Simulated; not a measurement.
Computed with an electronic-structure code on PBE0-D4/def2-TZVP structures; ΔE is electronic, products minus reactants. CBS: MP2 limit from def2 TZ/QZ plus the TZ coupled-cluster correction, frozen cores. Functionals use def2-TZVPP. For Ga, Se outer-core shells are correlated without core-valence functions, which leaves a few kJ/mol of doubt a bond. Scalar relativity is left out up to krypton. Each species was taken in one conformer, which may not be the lowest.

`[SiH3][GaH][Cl]` + `C[Se][GaH][F]` → `C[Se][GaH][Cl]` + `[F][GaH][SiH3]`  (redistribution)

| species | r2SCAN0 energy (Eh) |
| --- | --- |
| `[SiH3][GaH][Cl]` | -2676.91754 |
| `C[Se][GaH][F]` | -4466.76498 |
| `C[Se][GaH][Cl]` | -4827.12688 |
| `[F][GaH][SiH3]` | -2316.55539 |

Work out ΔE.

ΔE = (-4827.12688) + (-2316.55539) − (-2676.91754) − (-4466.76498) = 0.00025 Eh = +0.01 eV. CCSD(T)/CBS gives -0.01 eV.

Largest T1 diagnostic among the species: 0.014.

Leaving LDA and LC-ωPBE aside and taking each functional with its dispersion term where it has one, the values, not all of them listed here, spread over 0.02 eV, from BLYP-D4 to r2SCAN0-D4.

Wall times of runs on species here: PBE0-D4/def2-TZVP vibrational analysis (4 runs), 50 s to 2.2 min each. They ran on 2 to 4 threads of AMD EPYC 7R13 (where recorded), plus one NVIDIA H100 GPU for one of the runs. Some shared hosts and GPUs; development build.
